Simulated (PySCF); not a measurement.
**Telling isomers of C$_{6}$H$_{10}$O apart by NMR**

- shielding tensors at PBE0/pcSseg-1 (GIAO)
- structure optimised with GFN2-xTB
- code: PySCF 2.14.0 with density-fitted response routines
- single conformer, rapidly exchanging positions averaged, isolated molecule, relativity neglected

Referencing at the same level of theory: TMS for $^{1}$H and $^{13}$C. Where no couplings were computed, multiplicities follow the n + 1 count of equivalent neighbours, and m marks all less simple cases (inequivalent or close neighbours, rings, F or P nearby). Shifts are as computed. Against solution values, carbons near 30 ppm lie about +3 ppm off and those near 130 ppm about +5 ppm. Of 1211 compounds with measured shifts, 218 miss one by over three times the rms of a fit or turn the order of signals round; such compounds aren't used in these exercises.

(1) Tabulate the signals of `C[C@H]1C=COCC1`, `C=C/C=C\OCC` and their relative energies.

(2) What is the quickest way to tell C[C@H]1C=COCC1 from C=C/C=C\OCC?

Answers

(1) 
| SMILES | carbon types | δC | δH | E rel. (kcal/mol) |
| --- | --- | --- | --- | --- |
| C[C@H]1C=COCC1 | 3×CH 2×CH2 1×CH3 | 151.4, 111.3, 68.2, 35.3, 30.3, 24.0 | 6.52 (d, 1H), 4.64 (m, 1H), 4.30 (m, 1H), 3.98 (m, 1H), 2.35 (m, 1H), 1.57 (m, 1H), 1.39 (m, 1H), 1.04 (d, 3H) | 0.0 |
| C=C/C=C\OCC | 3×CH 2×CH2 1×CH3 | 153.4, 138.5, 117.5, 114.9, 70.5, 17.6 | 7.14 (m, 1H), 6.16 (d, 1H), 5.30 (m, 1H), 5.19 (m, 1H), 5.14 (m, 1H), 3.93 (q, 2H), 1.40 (t, 3H) | 20.2 |

Energies are electronic energies at PBE0/pcSseg-1 on these geometries, without zero-point or thermal terms, each for the one conformer computed, which needn't be the lowest.

(2) Both give the same number of carbon signals, with the same numbers of each carbon type, so the positions decide. The first has an allylic sp3 CH at 30.3 ppm, the second a terminal =CH2 carbon at 117.5 ppm. Their most deshielded carbons lie at 151.4 and 153.4 ppm. In the proton spectra the most deshielded non-exchanging signals are 6.52 (d, 1H) and 7.14 (m, 1H).

Of two timed runs behind this (PBE0/pcSseg-1 NMR shielding; inputs of 17 atoms), the shorter took 25 s of wall time and the longer 59 s, on one thread of Arm Neoverse V1 (where recorded). Some hosts were shared with other jobs.
